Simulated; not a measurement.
The gradient vanishes at this geometry of [C7H7]+ (point group Cs).

```xyz
14

C      1.5627    -0.1723    -0.3446
C      1.1483    -0.1677     0.9258
C     -0.3475     0.1826     0.8880
C     -1.1911    -0.8723     0.1553
C     -0.7676    -0.8743    -1.1121
C      0.2603     0.1700    -0.9456
C     -0.2913     1.3422    -0.3431
H      2.4751    -0.5019    -0.8167
H      1.6924    -0.4572     1.8155
H     -0.7798     0.6536     1.7700
H     -1.8977    -1.5386     0.6331
H     -0.9519    -1.5344    -1.9454
H     -1.3002     1.6307    -0.6180
H      0.3884     2.1394    -0.0619
```
Charge +1, spin multiplicity 1.

Problem. Is this stationary point a minimum or a saddle point for PBE0-D3(BJ)/def2-TZVP, restricted as run? Give the evidence from the Hessian.

Solution. Minimum. Modes (cm⁻¹): 340, 400, 424, 504, 565, 630, 630, 703, 764, 824, 904, 933, 933, 953, 979, 1014, 1024, 1064, 1072, 1118, 1195, 1205, 1239, 1299, 1325, 1341, 1509, 1588, 1618, 3143, 3154, 3237, 3238, 3255, 3281, 3283. The finite-difference Hessian keeps the D3 coordination weights fixed.
